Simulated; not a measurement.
The same redistribution along the group B, Al, In.

Gas-phase electronic energies from the program, PBE0-D4/def2-TZVP geometries. CCSD(T)/CBS is the MP2 limit (def2-TZVPP, def2-QZVPP) plus CCSD(T) − MP2 in def2-TZVPP, frozen cores. Functionals use def2-TZVPP. B3LYP here is the variant with VWN-RPA as its local correlation; programs differ in this. def2 core potentials past Kr. For In outer-core shells are correlated without core-valence functions, which leaves a few kJ/mol of doubt a bond.

| reaction | CCSD(T)/CBS(def2) (kJ/mol) |
| --- | --- |
| `CB([SiH3])Cl` + `ClC1=CO[SiH2]1` → `[SiH3]C1=CO[SiH2]1` + `CB(Cl)Cl` | -203 |
| `[CH3][Al]([SiH3])[Cl]` + `ClC1=CO[SiH2]1` → `[SiH3]C1=CO[SiH2]1` + `[CH3][Al]([Cl])[Cl]` | ? |
| `[CH3][In]([SiH3])[Cl]` + `ClC1=CO[SiH2]1` → `[SiH3]C1=CO[SiH2]1` + `[CH3][In]([Cl])[Cl]` | -182 |

Question: Fill in the missing values. (Estimate.)

Answer: the program gave: `[CH3][Al]([SiH3])[Cl]` + `ClC1=CO[SiH2]1` → `[SiH3]C1=CO[SiH2]1` + `[CH3][Al]([Cl])[Cl]`: -256.5 kJ/mol.

Largest T1 diagnostic: 0.014, for `[SiH3]C1=CO[SiH2]1`.

Wall-clock times of runs on species here (7 to 11 atoms): PBE0-D4/def2-TZVPP single point (8 runs), 1.6 to 6.5 s each; CCSD(T)/def2-TZVPP single point (8 runs), 27 s to 2.5 min each. They ran on 2 to 4 threads of Arm Neoverse V1 or Arm Neoverse V2 (where recorded). Some hosts were shared, so the times are rough. The program was a development build.
